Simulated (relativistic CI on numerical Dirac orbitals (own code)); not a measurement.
Lr50+: q coefficients and field-shift factors

Method of calculation: Dirac-Coulomb-Breit CI, separate exchange-only KLI orbitals for each configuration, derivatives by finite differences, unscaled Slater integrals, QED left out (own radial code, finite nucleus).

Configurations in the expansion (outside the closed core [Kr] 4d10): 4f⁷.

With x = (α/α₀)² − 1 an excitation energy changes as ω = ω₀ + qx; K = 2q/ω₀ is the relative enhancement. Terms are leading LS components, so labels can repeat. The field-shift factor is F = δν/δ⟨r²⟩ for the transition from the lowest level.

Lowest level 4f⁷ ⁴D°7/2.

```
      Level  ω₀ (cm⁻¹)  q (cm⁻¹)  F (GHz/fm²)
 4f⁷ ⁸S°7/2     142652    188600         37.2
 4f⁷ ⁴H°9/2     201864    174700         37.6
 4f⁷ ⁴D°5/2     202166    182300         38.7
4f⁷ ⁴K°17/2     215057    168000         37.6
 4f⁷ ⁴D°7/2     236592    194000         42.2
4f⁷ ²H°11/2     237105    179200           40
4f⁷ ²I°13/2     244016    175600         39.8
 4f⁷ ⁶P°3/2     251481    206100         44.7
 4f⁷ ²G°9/2     258294    180200         40.9
4f⁷ ⁴I°15/2     267343    185600         42.6
4f⁷ ⁴H°11/2     289646    185700         43.3
 4f⁷ ⁴D°5/2     293460    199400         45.5
4f⁷ ⁴H°13/2     307117    183100         43.7
```

At this charge energies of transitions that change n are usually good to better than 1 %, and those within a shell (Δn = 0) to a few per cent.

**Question.** Which transition from the lowest level has the largest |K|?

**Answer.** 4f⁷ ⁸S°7/2 at 142652 cm⁻¹, K = 2.64.
